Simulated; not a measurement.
A set of 12 reactions (ligand exchange), with CCSD(T)/CBS values in kJ/mol:

```json
{"reaction": "`OC(F)[SiH](F)F` + HBr → `F[SiH](F)Br` + `OCF`", "ΔE": "-126.9"}
{"reaction": "`O[SiH2][Al]([OH])[OH]` + `N[SiH](O)F` → `O[SiH2]N[SiH](O)F` + `[OH][AlH][OH]`", "ΔE": "-80.7"}
{"reaction": "`OC[Si](O)(O)O` + `CCO` → `CCO[Si](O)(O)O` + CH₃OH", "ΔE": "-133.4"}
{"reaction": "`[GeH3][SeH]` + `N=C1O[SiH2]1` → `[GeH3]/[N]=C1\\O[SiH2]1` + H₂Se", "ΔE": "42.7"}
{"reaction": "`C#[C][ZnH]` + `[SH][GaH2]` → `[ZnH][S][GaH2]` + `C#C`", "ΔE": "-63.1"}
{"reaction": "`NC#[C][SnH2][OH]` + CH₃OH → `C[O][SnH2][OH]` + `C#CN`", "ΔE": "5.0"}
{"reaction": "`FBB(F)F` + NH₃ → `NBF` + `FBF`", "ΔE": "-170.7"}
{"reaction": "`O[SiH2]O[SiH](F)F` + `O[SiH2]S` → `F[SiH](F)O[SiH2]S` + `O[SiH2]O`", "ΔE": "3.0"}
{"reaction": "`CN([SiH3])[SiH2]F` + `C=C=C(O)Cl` → `C=C=C(Cl)O[SiH3]` + `CN[SiH2]F`", "ΔE": "-33.6"}
{"reaction": "`[BH2][AlH][O][SiH2]C` + HCl → `C[SiH2]Cl` + `[BH2][AlH][OH]`", "ΔE": "12.7"}
{"reaction": "`C[SiH2]C(=O)O` + `[SiH3][TeH]` → `C[SiH2][Te][SiH3]` + `O=CO`", "ΔE": "-79.8"}
{"reaction": "`[SiH3][SiH2][O][SnH3]` + `O=CO` → `O=C[O][SnH3]` + `O[SiH2][SiH3]`", "ΔE": "-9.1"}
```

Calculated with an electronic-structure code (gas phase, PBE0-D4/def2-TZVP geometries, no zero-point term in ΔE). CBS: MP2 limit from def2 TZ/QZ plus the TZ coupled-cluster correction, frozen cores. This one scheme is used for every species. Functionals use def2-TZVPP. B3LYP here is the variant with VWN-RPA as its local correlation; programs differ in this. Elements past krypton have def2 core potentials. For Br, Ga, Ge, Se, Sn, Te outer-core shells are correlated without core-valence functions, which leaves a few kJ/mol of doubt a bond. Scalar relativity is left out up to krypton. One conformer a species, not always the lowest.

(1) Give the mean, mean absolute and largest difference (level minus CCSD(T)/CBS, kJ/mol) for: PBE-D4, r2SCAN-D4, PBE0-D4, B3LYP-D4, ωB97X-V, ωB97M-V, B2PLYP, B3LYP, HF/def2-TZVPP, SCS-MP2/def2-TZVPP, CCSD/def2-TZVPP, CCSD(T)/def2-TZVPP, SCS-MP2/def2-QZVPP, MP2/CBS(def2). (Best estimate.)

The largest T1 diagnostic in the set is 0.017, for `N=C1O[SiH2]1` (customary mark 0.02).

CCSD(T)/CBS is a level of theory with its own doubt, and the functionals carry their triple-zeta basis error, so these figures describe this set and don't rank the functionals.

Results:

(1) The program gave:
| level | mean | mean absolute | largest |
| --- | --- | --- | --- |
| PBE-D4 | 5.0 | 7.3 | 21.3 |
| r2SCAN-D4 | 1.1 | 3.1 | 5.9 |
| PBE0-D4 | 3.2 | 4.8 | 14.3 |
| B3LYP-D4 | 1.6 | 3.2 | 7.8 |
| ωB97X-V | 2.4 | 2.9 | 9.9 |
| ωB97M-V | 1.4 | 3.5 | 8.8 |
| B2PLYP | 1.0 | 2.8 | 10.9 |
| B3LYP | 2.8 | 5.0 | 13.7 |
| HF/def2-TZVPP | -1.6 | 8.4 | -18.7 |
| SCS-MP2/def2-TZVPP | -0.1 | 4.8 | 13.8 |
| CCSD/def2-TZVPP | 2.5 | 4.0 | 12.9 |
| CCSD(T)/def2-TZVPP | 2.5 | 3.6 | 13.0 |
| SCS-MP2/def2-QZVPP | -1.5 | 3.7 | -9.2 |
| MP2/CBS(def2) | -3.7 | 4.0 | -12.3 |

Wall times of runs on species here (2 to 15 atoms): PBE-D4/def2-TZVPP single point (46 runs), 0.25 to 15 s each on 2 to 4 threads, plus one NVIDIA H100 GPU for 2 of the runs; B3LYP-D4/def2-TZVPP single point (46 runs), 0.25 to 17 s each on 2 to 4 threads, plus one NVIDIA H100 GPU for 2 of the runs; B97M-V/def2-TZVPP single point (34 runs), 0.7 to 15 s each on 2 to 4 threads; CCSD(T)/def2-QZVPP single point (12 runs), 0.95 s to 8 min each on 2 to 4 threads, plus one NVIDIA H100 GPU for one of the runs; PBE0-D4/def2-TZVP relaxation (46 runs), 0.65 s to 2.2 min each on 2 to 4 threads, plus one NVIDIA H100 GPU for 3 of the runs; PBE0-D4/def2-TZVP vibrational analysis (33 runs), 1.5 s to 3.2 min each on 2 to 4 threads. They ran on various AMD EPYC, Arm Neoverse and Intel Xeon processors (where recorded). Some hosts and some GPUs were shared, so the times are rough. The program was a development build.
